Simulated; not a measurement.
Reactions of CH6GeOS, SMILES `C[S][GeH2][OH]`.

Computed with an electronic-structure code on PBE0-D4/def2-TZVP structures; ΔE is electronic, products minus reactants. CCSD(T)/CBS adds triple-zeta CCSD(T) − MP2 to the extrapolated MP2 energy (def2 sets, frozen cores). This one scheme is used for every species. Functionals use def2-TZVPP. No spin–orbit coupling; open shells (•) take unrestricted orbitals. For Br, Ge, Se outer-core shells are correlated without core-valence functions, which leaves a few kJ/mol of doubt a bond. Scalar relativity is left out up to krypton. Each species was taken in one conformer, which may not be the lowest.

| reaction | B2PLYP (kJ/mol) |
| --- | --- |
| `C[S][GeH2][OH]` → `C[S][GeH2]`• + `[OH]`• | 425 |
| `C[S][GeH2][OH]` → `C[O][GeH2][SH]` | 33 |
| `C[S][GeH2][OH]` + HCl → `C[S][GeH2][Cl]` + H₂O | -49 |
| `C[S][GeH2][OH]` + `C#C[SiH2]O` → `O[SiH2]C#[C][GeH2][OH]` + CH₃SH | 28 |
| `C[S][GeH2][OH]` + `CC=N` → `C/C=N/C` + `[OH][GeH2][SH]` | -7 |
| `C[S][GeH2][OH]` + H₂Se → `[OH][GeH2][SeH]` + CH₃SH | -17 |
| `C[S][GeH2][OH]` + NH₃ → `[NH2][GeH2][OH]` + CH₃SH | 40 |
| `C[S][GeH2][OH]` + `NCF` → `[OH][GeH2][NH]CF` + CH₃SH | 31 |
| `C[S][GeH2][OH]` → `C[S][GeH]` + H₂O | 106 |
| `C[S][GeH2][OH]` + HBr → `[OH][GeH2][Br]` + CH₃SH | -43 |

Q: Give the CCSD(T)/CBS values in the same order. (An estimate is asked.)

A: Computed: 445, 37, -53, 30, -2, -14, 43, 30, 108, -37 kJ/mol.

Largest T1 diagnostic: 0.015, for `C[S][GeH]`.

Wall times of runs on species here (2 to 12 atoms): PBE0-D4/def2-TZVPP single point (22 runs), 0.2 to 5.5 s each on 2 to 4 threads, plus one NVIDIA H100 GPU for one of the runs; PBE0-D4/def2-TZVP vibrational analysis (19 runs), 0.8 s to 3.1 min each on 2 to 4 threads. They ran on various AMD EPYC, Arm Neoverse and Intel Xeon processors (where recorded). Some hosts and some GPUs were shared with other jobs. The program was a development build.
